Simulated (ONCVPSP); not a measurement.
# Am, ONCV: configuration errors across variants

- Element: americium
- Generator: ONCVPSP 4.0.1
- Type: optimised norm-conserving Vanderbilt (ONCV)
- Functional: LDA (Perdew-Wang 92)
- Relativity: scalar-relativistic
- Frozen core: [Xe] 4f14 5d10
- Valence charge: 17
- Reference configuration: 5f6.5 6s2 6p6 6d0.5 7s2
- Partial waves: 6s+7s: rc 2.45 bohr, ncon 3, nbas 6, qcut 5.5 1/bohr, 2 projectors; 6p: rc 2.90 bohr, ncon 4, nbas 8, qcut 5.1 1/bohr, 1 projector; 6d: rc 2.75 bohr, ncon 5, nbas 9, qcut 3.2 1/bohr, 2 projectors, debl 1.3 Ha; 5f: rc 1.75 bohr, ncon 4, nbas 9, qcut 11.2 1/bohr, 2 projectors, debl 1.5 Ha
- Local potential: polynomial inside 1.15 bohr (lpopt 1, dvloc0 6 Ha)
- Core correction: none

All-electron excitation energies from the reference (eV): (1) 5f7 6s2 6p6 6d0 7s2 -0.992; (2) 5f7 6s2 6p6 6d0 7s1 5.649; (3) 5f7 6s2 6p6 6d0 7s0 17.782.

A true bound ghost makes a file unfit for plane-wave use even where its test errors are small: the radial tests pick states by their node count and pass the ghost by.

Errors AE − PS in meV (a dash: test not solved or not reliable):

```csv
change,(1),(2),(3),bound ghosts,GHOST(+) flags above zero
base,+1.5,+2.8,+2.0,none,s
"p: ncon 3, nbas 7",+1.6,+2.9,+2.1,none,s
s: qcut 6.1; p: qcut 5.7; d: qcut 3.6; f: qcut 12.5,-0.3,+0.3,-1.7,none,s
p: qcut 6.1,-0.5,+0.7,+0.1,none,s
"core correction polynomial model core, fcfact 0.35",-1.2,-1.1,-4.2,none,s
f: nproj 1,+0.7,+2.0,+1.2,none,s
f: rc 1.54,-0.3,+0.5,-0.9,none,s
```

Problem. Give the same row for: d: rc 3.54.

Solution. -2.2, -0.7, -0.8; bound ghosts: d; GHOST(+) flags above zero: s.

Timing: 8 timed runs behind this took 7.4 to 9.7 s of wall time each (median 9.1 s), on one thread (processor not recorded).
